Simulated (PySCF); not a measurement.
Match the calculated data to a structure.

All candidates are C6H8F4.

* Rotational structure: rotational constants A, B, C: 2.069, 0.991, 0.799 GHz [PBE0-D3(BJ)/def2-SVP]
* NMR, other nuclei: isotropic shieldings of nuclei other than C and H, by class: 261 (3 F), 432 (1 F) ppm [GIAO CAM-B3LYP/pcSseg-1]
* UV, strongest line: among the 10 lowest singlet transitions: S3 at 8.53 eV (145 nm, f = 0.024) [TDDFT B3LYP/def2-SVPD]
* Dipole: 2.11 D [B3LYP/def2-SVPD]
* 13C NMR: chemical shifts (computed TMS as zero) by class: 136.1 (1 C), 86.5 (1 C), 41.3 (1 C), 36.3 (1 C), 27.2 (1 C), 20.2 (1 C) ppm [GIAO CAM-B3LYP/pcSseg-1]
* 1H NMR: chemical shifts (computed TMS as zero) by class: 4.57 (1 H), 4.57 (1 H), 2.66 (1 H), 2.39 (1 H), 2.13 (1 H), 2.12 (1 H), 2.10 (1 H), 1.94 (1 H) ppm [GIAO CAM-B3LYP/pcSseg-1]

Gas-phase values; electronic properties from PySCF, density fitting. Levels stand in brackets. Geometry: PBE0-D3(BJ)/def2-SVP, one conformer, isolated molecule. NMR classes are plain means over equivalent atoms (diastereotopic ones count apart unless rotation or inversion swaps them), as if these changed places fast.

**Question.** Which candidate is it?
A. `FC[C@@H]1CC[C@@H]1C(F)(F)F`
B. `C/C(=C/CF)CC(F)(F)F`
C. `C[C@]1(F)C[C@H](C(F)(F)F)C1`
D. `FC/C=C\CCC(F)(F)F`

**Answer.** A. It is `FC[C@@H]1CC[C@@H]1C(F)(F)F`. Numbering: `[F:1][CH2:2][C@@H:3]1[CH2:4][CH2:5][C@@H:6]1[C:7]([F:8])([F:9])[F:10]`. Its formula, C6H8F4, gives 1 degree of unsaturation: 1 ring and 0 π bonds in the structure found. 6 carbons fall into 6 classes; from least to most shielded: CF3 carbon [C7] (136.1 ppm), sp3 C–F carbon [C2] (86.5 ppm), four-membered-ring carbon [C6] (41.3 ppm), four-membered-ring carbon [C3] (36.3 ppm), four-membered-ring carbon [C4] (27.2 ppm), four-membered-ring carbon [C5] (20.2 ppm). Hydrogen classes from least to most shielded: 1 H on an sp3 C–F carbon, C2 (4.57 ppm), 1 H on an sp3 C–F carbon, C2 (4.57 ppm), 1 H on a four-membered-ring carbon, C3 (2.66 ppm), 1 H on a four-membered-ring carbon, C6 (2.39 ppm), 1 H on a four-membered-ring carbon, C4 (2.13 ppm), 1 H on a four-membered-ring carbon, C4 (2.12 ppm), 1 H on a four-membered-ring carbon, C5 (2.10 ppm), 1 H on a four-membered-ring carbon, C5 (1.94 ppm). The other shieldings belong to: 261 ppm, fluorine of a CF3 group [F8/F9/F10]; 432 ppm, alkyl fluorine [F1]. The optimised geometry has point group C1 and is an asymmetric top.

The others, at the same levels:
- `C/C(=C/CF)CC(F)(F)F` fails: its computed 13C shifts are 149.0 (1 C), 136.8 (1 C), 134.6 (1 C), 81.7 (1 C), 39.2 (1 C), 28.0 (1 C) ppm, 1H shifts are 5.86 (1 H), 5.07 (2 H), 2.96 (2 H), 1.99 (3 H) ppm and strongest line among the 10 lowest singlet transitions is S1 at 6.30 eV (197 nm, f = 0.263) (against S3 at 8.53 eV).
- `C[C@]1(F)C[C@H](C(F)(F)F)C1` fails: it has 5 carbon classes against 6; its computed 13C shifts are 136.0 (1 C), 92.4 (1 C), 36.7 (2 C), 29.8 (1 C), 25.7 (1 C) ppm, 1H shifts are 2.51 (2 H), 2.43 (1 H), 2.15 (2 H), 1.48 (3 H) ppm and strongest line among the 10 lowest singlet transitions is S1 at 8.20 eV (151 nm, f = 0.047) (against S3 at 8.53 eV).
- `FC/C=C\CCC(F)(F)F` fails: its computed 13C shifts are 144.3 (1 C), 137.1 (1 C), 133.9 (1 C), 81.1 (1 C), 36.1 (1 C), 23.9 (1 C) ppm, 1H shifts are 6.10 (1 H), 5.55 (1 H), 5.12 (2 H), 2.19 (2 H), 1.86 (2 H) ppm and strongest line among the 10 lowest singlet transitions is S1 at 6.72 eV (184 nm, f = 0.172) (against S3 at 8.53 eV).

Each candidate is one conformer, not necessarily the lowest. The conformers computed, where there is a choice (atom-mapped SMILES and torsion angles):
- `[F:1][CH2:2][C@@H:3]1[CH2:4][CH2:5][C@@H:6]1[C:7]([F:8])([F:9])[F:10]`: F1–C2–C3–C4 -67°, C5–C6–C7–F8 72°
- `[CH3:1]/[C:2](=[CH:3]/[CH2:4][F:5])[CH2:6][C:7]([F:8])([F:9])[F:10]`: C2–C3–C4–F5 47°, C1–C2–C6–C7 -87°, C2–C6–C7–F8 59°
- `[CH3:1][C@:2]1([F:3])[CH2:4][C@H:5]([C:6]([F:7])([F:8])[F:9])[CH2:10]1`: C4–C5–C6–F7 68°
- `[F:1][CH2:2]/[CH:3]=[CH:4]\[CH2:5][CH2:6][C:7]([F:8])([F:9])[F:10]`: F1–C2–C3–C4 -143°, C3–C4–C5–C6 -107°, C4–C5–C6–C7 66°, C5–C6–C7–F8 49°

Wall times with 18 atoms in the input: CAM-B3LYP/pcSseg-1 NMR shielding (4 runs), 81 s to 2.2 min each; PBE0-D3(BJ)/def2-SVP geometry optimisation, 5.6 min; TDDFT B3LYP/def2-SVPD (4 runs), 4.2 to 14 min each. They ran on one thread of Arm Neoverse N1 or Intel Xeon at 2.5 GHz. This isn't a like-for-like benchmark. The hosts were shared with other jobs, which can slow a run.
